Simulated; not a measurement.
`[OH][SnH]([F])[CH2]Cl` + `[OH][GeH3]` → `[OH][GeH2][CH2]Cl` + `[OH][SnH2][F]`  (formal exchange of groups at a C–Sn bond)

Gas-phase electronic energies from the program, PBE0-D4/def2-TZVP geometries. CCSD(T)/CBS is the MP2 limit (def2-TZVPP, def2-QZVPP) plus CCSD(T) − MP2 in def2-TZVPP, frozen cores. DFT in def2-TZVPP. Elements past krypton have def2 core potentials. For Ge, Sn outer-core shells are correlated without core-valence functions, which leaves a few kJ/mol of doubt a bond. Scalar relativity is left out up to krypton. Each species was taken in one conformer, which may not be the lowest.

`[OH][SnH]([F])[CH2]Cl`:

Cartesian coordinates in Å:
```
O 0.669 1.810 0.891
Sn 0.237 0.688 -0.635
F -1.476 1.270 -1.287
C -0.160 -1.314 0.037
Cl -0.544 -1.297 1.772
H 0.249 1.497 1.698
H 1.355 1.024 -1.864
H -1.024 -1.705 -0.498
H 0.693 -1.972 -0.115
```

`[OH][GeH3]`:

Z-matrix (Å, degrees):
```
Ge
O 1 1.783
H 1 1.531 2 104.3
H 1 1.541 2 109.9 3 119.6
H 1 1.541 2 109.9 3 -119.6
H 2 0.959 1 112.7 3 180.0
```

`[OH][GeH2][CH2]Cl`:

```xyz
9

O    -0.681    0.073    1.814
Ge    0.323   -0.654    0.541
C    -0.152    0.213   -1.158
Cl    0.067    1.976   -0.975
H    -0.612    1.032    1.808
H    -0.047   -2.143    0.543
H     1.819   -0.417    0.821
H    -1.196    0.037   -1.412
H     0.479   -0.116   -1.983
```

`[OH][SnH2][F]`:

Z-matrix (Å, degrees):
```
Sn
F 1 1.922
O 1 1.948 2 105.3
H 1 1.692 2 107.5 3 112.7
H 1 1.701 2 104.3 3 -117.9
H 3 0.960 1 114.0 2 -61.1
```

```
                species  PBE energy (Eh)
`[OH][SnH]([F])[CH2]Cl`       -889.81369
           `[OH][GeH3]`      -2154.27004
    `[OH][GeH2][CH2]Cl`      -2652.98093
        `[OH][SnH2][F]`       -391.10546
```

**Question.** Work out ΔE.

**Answer.** ΔE = (-2652.98093) + (-391.10546) − (-889.81369) − (-2154.27004) = -0.00266 Eh = -1.7 kcal/mol. CCSD(T)/CBS gives -1.7 kcal/mol.

Largest T1 diagnostic among the species: 0.014.

In def2-TZVPP, CCSD(T) changes the Hartree–Fock value by +1.2 kcal/mol (the triples alone add +0.3 kcal/mol) and MP2 changes it by +1.5 kcal/mol. From BLYP to BHLYP (50 % exact exchange), in def2-TZVPP and without D4, ΔE moves by −1.3 kcal/mol. Leaving LDA and LC-ωPBE aside and taking each functional with its dispersion term where it has one, the values, not all of them listed here, spread over 1.4 kcal/mol, from B97M-V to BLYP-D4.

Wall times of runs on species here (6 to 9 atoms): BLYP-D4/def2-TZVPP single point (4 runs), 0.35 to 2.6 s each on 2 to 4 threads; LC-wPBE/def2-TZVPP single point (3 runs), 0.4 to 3.2 s each on 4 threads; B97M-V/def2-TZVPP single point (4 runs), 1.1 to 10 s each on 2 to 4 threads; PBE0-D4/def2-TZVP relaxation (4 runs), 2.2 to 61 s each on 2 to 4 threads; CCSD(T)/def2-QZVPP single point, 29 s on 4 threads; PBE0-D4/def2-TZVP vibrational analysis (4 runs), 11 s to 2.9 min each on 2 to 4 threads. They ran on various AMD EPYC, Arm Neoverse and Intel Xeon processors (where recorded). Some hosts were shared with other jobs. The program was a development build.
